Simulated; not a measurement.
P II, configuration [Ne] 3s1 3p2 4f1 (not the ground configuration).

All-electron calculation, non-relativistic Kohn-Sham, TPSS, spin-polarised, spherical densities, point nucleus; open shells are filled with parallel spins first; meta-GGA in the generalised Kohn-Sham scheme. Program: a radial shooting solver on a logarithmic mesh with Libxc functionals.

Energy parts (eV):
part                      energy
total                  -9253.524
kinetic                 9242.563
electron-nucleus      -21769.066
Hartree                 3889.515
exchange-correlation    -616.536

Orbitals (lengths in bohr, moments of r in powers of bohr):
[
 {"orbital": "1s up", "occ.": "1", "eigenvalue (eV)": "-2107.183", "<1/r>": "14.57"},
 {"orbital": "1s down", "occ.": "1", "eigenvalue (eV)": "-2106.658", "<1/r>": "14.57"},
 {"orbital": "2s up", "occ.": "1", "eigenvalue (eV)": "-195.7667", "<1/r>": "2.814"},
 {"orbital": "2s down", "occ.": "1", "eigenvalue (eV)": "-195.1632", "<1/r>": "2.814"},
 {"orbital": "2p up", "occ.": "3", "eigenvalue (eV)": "-146.2622", "<1/r>": "2.709"},
 {"orbital": "2p down", "occ.": "3", "eigenvalue (eV)": "-145.5405", "<1/r>": "2.710"},
 {"orbital": "3s up", "occ.": "1", "eigenvalue (eV)": "-32.6667", "<1/r>": "0.7856"},
 {"orbital": "3p up", "occ.": "2", "eigenvalue (eV)": "-22.7155", "<1/r>": "0.6937"},
 {"orbital": "4f up", "occ.": "1", "eigenvalue (eV)": "-2.5903", "<1/r>": "0.1317"}
]

The highest occupied level is 4f up at -2.590 eV. The electron density at the nucleus is 2185 e/bohr^3. Spin moment in Bohr magnetons: 4.

Empty levels of this run are not shown, since the potential may be unsettled where no density lies.

The run behind this took 0.56 s on one thread (processor not recorded).
